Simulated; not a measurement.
These are the eigenvalues of the occupied orbitals of an atom or ion with whole-number occupations (hartree). Calculated with a radial shooting solver on a logarithmic mesh with Libxc functionals: scalar-relativistic Kohn-Sham, BLYP, spin-polarised, spherical densities, finite nucleus; Fermi nuclear charge, rms radius of each element as measured or else 0.836 A^(1/3) + 0.57 fm.

| orbital | eigenvalue |
|---|---|
| 1s up | -3622.636 |
| 1s down | -3622.634 |
| 2s up | -660.2375 |
| 2s down | -660.2366 |
| 2p up | -560.2157 |
| 2p down | -560.2143 |
| 3s up | -162.3713 |
| 3s down | -162.3701 |
| 3p up | -134.0745 |
| 3p down | -134.0732 |
| 3d up | -106.8913 |
| 3d down | -106.8901 |
| 4s up | -39.14856 |
| 4s down | -39.14658 |
| 4p up | -29.87954 |
| 4p down | -29.87746 |
| 4d up | -19.67662 |
| 4d down | -19.67431 |
| 4f up | -8.55544 |
| 4f down | -8.55291 |
| 5s up | -7.99563 |
| 5s down | -7.99013 |
| 5p up | -5.28624 |
| 5p down | -5.28082 |
| 5d up | -2.28908 |
| 5d down | -2.27896 |
| 6s up | -1.37087 |
| 6s down | -1.32776 |
| 6p up | -0.80299 |
| 6p down | -0.75559 |
| 7d up | -0.11699 |

Which element is it, and in what charge state? The configuration may be excited. Open shells, if any, are filled with parallel spins first.

Answer. Z = 86, radon, charge +1: Rn+ in [Hg] 6p4 7d1. The list shows which subshells hold electrons but not how many an open one holds; the 1s level, -3622.6 hartree, gives Z - s = 85.1 by -(Z - s)^2/2, which with screening and relativity narrows Z to a few neighbours, and the depths of the outer levels then fix element, charge and occupations together.

Run time: the calculation behind this needed 0.42 s on one thread (processor not recorded).
